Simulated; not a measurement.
System: C2H4F2, charge 0, singlet. C2H4F2 (SMILES CC(F)F).
B3LYP-D3(BJ)/def2-TZVP minimum from the program:
```
C
F 1 1.3715
F 1 1.3715 2 106.89
H 1 1.0925 2 107.35 3 -114.92
C 1 1.5016 4 114.35 3 -122.69
H 5 1.0898 1 109.82 4 -59.96
H 5 1.0898 6 109.06 1 -120.38
H 5 1.0899 6 109.33 7 -119.49
```

Total energies in hartree. Radicals and triplets start from unrestricted determinants; spin-orbit coupling is neglected. Cores are frozen in correlated methods. No relativity. Where a partner has so few electrons that a lower coupled-cluster level is exact, that level stands in.

| species | HF/cc-pVTZ | CCSD(T)/cc-pVTZ | HF/cc-pVQZ | CCSD(T)/cc-pVQZ | CCSD(T)/cc-pVDZ | CCSDT(Q)/cc-pVDZ |
|---|---|---|---|---|---|---|
| 1: C2H4F2 (SMILES CC(F)F) | -277.05396 | -277.95008 | -277.07572 | -278.03845 | -277.65948 | -277.66149 |
| 2: C (triplet) | -37.69157 | -37.78076 | -37.69331 | -37.78654 | -37.76038 | -37.76071 |
| 3: F (doublet) | -99.40552 | -99.62036 | -99.41377 | -99.65026 | -99.52757 | -99.52776 |
| 4: H (doublet) | -0.49981 | -0.49981 | -0.49995 | -0.49995 | -0.49928 | -0.49928 |

**Question.** Work out the enthalpy of formation at 298 K (by atomisation, with harmonic B3LYP-D3(BJ) thermal terms and the atoms' measured values of the G2/97 table; no spin-orbit terms) in kJ/mol: take Hartree-Fock from cc-pVQZ, extrapolate the CCSD(T) correlation energy as X^-3 (X = 3, 4), and add CCSDT(Q) - CCSD(T) in cc-pVDZ. The further terms named in the bracket sum to +0.98466 hartree. 1 hartree = 2625.5 kJ/mol.

**Answer.** 
Species 1: correlation (64·(-0.96273) - 27·(-0.89612))/37 = -1.01134; step -0.00201; E1 = -277.07572 + (-1.01134) + (-0.00201) = -278.08907
Species 2: correlation (64·(-0.09323) - 27·(-0.08919))/37 = -0.09618; step -0.00033; E2 = -37.69331 + (-0.09618) + (-0.00033) = -37.78982
Species 3: correlation (64·(-0.23649) - 27·(-0.21484))/37 = -0.25229; step -0.00019; E3 = -99.41377 + (-0.25229) + (-0.00019) = -99.66625
Species 4: correlation (64·(0.00000) - 27·(0.00000))/37 = 0.00000; step +0.00000; E4 = -0.49995 + (0.00000) + (+0.00000) = -0.49995
+1·E1 -2·E2 -2·E3 -4·E4 +0.98466 = -0.19247 hartree = -505.3 kJ/mol. Measured: -118.8 kcal/mol, -497.0 kJ/mol (CRC Handbook, as tabulated in the package chemicals); atomic spin-orbit terms, which the calculations lack, would raise the computed values. The composite differs from it by -8.3 kJ/mol; core, relativistic and spin-orbit terms are not in it.
